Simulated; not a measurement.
Cost and result for the atomization energy of C2H6AlN, SMILES `C=[C](N)[AlH2]` (10 atoms, 9 bonds).

Z-matrix (Å, degrees):
```
C
C 1 1.348
H 1 1.090 2 122.9
H 1 1.083 2 120.6 3 179.2
N 2 1.380 1 123.0 3 -2.8
Al 2 1.947 1 113.7 3 179.3
H 5 1.004 2 117.8 1 159.5
H 5 1.009 2 117.9 1 16.9
H 6 1.583 2 117.9 1 3.6
H 6 1.592 2 120.2 1 -175.0
```

Total charge 0; spin multiplicity 1. All single points use the PBE0-D4/def2-TZVP geometry. It is one conformer, not always the lowest. Program: an electronic-structure code. All runs use 2 threads of an Arm Neoverse V1 on a shared host. Times are those of one run each, without the atoms' runs, and a repeat can differ threefold. Electronic energies, without spin–orbit coupling; frozen cores. CCSD(T)/CBS adds CCSD(T) − MP2 in def2-TZVPP to the MP2 limit, and its time is that of the two runs behind it. T1 = 0.012. B3LYP takes the VWN-RPA correlation (the form of Gaussian; ORCA's B3LYP/G).

CCSD(T)/CBS is a level of theory with its own doubt, some kJ/mol a heavy atom from the limit and from the frozen cores, so smaller differences don't rank the functionals.

```
                             level  functions  wall time  atomization (kJ/mol)  difference from CCSD(T)/CBS  per bond
            LDA (SPW92)/def2-TZVPP        219      1.6 s                4007.6                        500.3      55.6
                BLYP-D4/def2-TZVPP        219      2.6 s                3525.2                         17.9       2.0
              revPBE-D4/def2-TZVPP        219      2.7 s                3502.6                         -4.7      -0.5
                  CCSD(T)/def2-SVP         90      3.3 s                3316.1                       -191.2     -21.2
 B3LYP-D4/def2-TZVPP (with forces)        219      5.5 s                3527.0                         19.7       2.2
r2SCAN-D4/def2-TZVPP (with forces)        219      6.5 s                3514.0                          6.7       0.7
                 B2PLYP/def2-TZVPP        219      6.5 s                3479.0                        -28.3      -3.2
                ωB97X-V/def2-TZVPP        219      9.5 s                3522.1                         14.8       1.6
                 B97M-V/def2-TZVPP        219       12 s                3540.8                         33.5       3.7
  ωB97M-V/def2-TZVPP (with forces)        219       13 s                3525.2                         17.9       2.0
                    MP2/def2-QZVPP        421       25 s                3506.9                         -0.4       0.0
                CCSD(T)/def2-TZVPP        219       82 s                3410.1                        -97.2     -10.8
                 CCSD(T)/CBS(def2)          –      110 s                3507.3                          0.0       0.0
```

From r2SCAN to r2SCAN0 (25 % exact exchange), in def2-TZVPP and without D4, the atomization energy moves by −54.6 kJ/mol: exact exchange takes away binding that semilocal exchange gives to molecules. The D4 term adds +28.1 kJ/mol with B3LYP and +14.6 kJ/mol with PBE0; it sums over pairs of atoms, weighted by their polarisabilities, and B3LYP, whose exchange is more repulsive, gets the larger term. At CCSD(T), def2-SVP lies −191.2 kJ/mol from the extrapolated value and def2-TZVPP −97.3 kJ/mol: correlation converges slowly with the basis, and small sets miss more of it in the bonded molecule than in its fragments.
